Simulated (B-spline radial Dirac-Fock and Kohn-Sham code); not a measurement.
## X-ray emission lines of Db³¹⁺

System: dubnium as Db³¹⁺, configuration 1s2 2s2 2p6 3s2 3p6 3d10 4s2 4p6 4d10 4f14 5s2 5p6 5d6 (predicted ground configuration).

Calculated with a B-spline atomic structure program, using ΔSCF Dirac-Fock with Breit, self-energy and vacuum polarisation, finite nucleus, configuration average. A line energy is the difference of two single-hole energies; the list is a selection of electric-dipole transitions between resolved j subshells. Correlation and solid-state effects are left out.

```csv
line,energy (eV),wavelength (Å)
Kβ2',159132.7,0.077912
Kβ2'',158624.0,0.078162
Kβ1,154539.8,0.080228
Kβ3,152742.8,0.081172
Kα1,137333.2,0.090280
Kα2,129857.7,0.095477
Lγ4,31669.1,0.39150
Lγ3,30293.7,0.40927
Lγ2,29785.0,0.41626
Lγ1,29617.7,0.41862
Lγ5,28545.5,0.43434
Lβ3,25700.8,0.48241
Lβ1,25393.1,0.48826
Lβ4,23903.8,0.51868
Lβ7,22917.1,0.54101
Lη,22417.2,0.55308
Lβ2,22230.3,0.55773
Lβ15,22142.2,0.55995
Lβ6,21070.0,0.58844
Lα1,18245.1,0.67955
Lα2,17917.6,0.69197
Lℓ,14941.7,0.82978
Mγ,5023.6,2.4680
Mβ,4762.1,2.6035
Mα1,4459.4,2.7803
Mα2,4434.6,2.7958
Mζ1,3554.5,3.4881
Mζ2,3373.2,3.6755
```
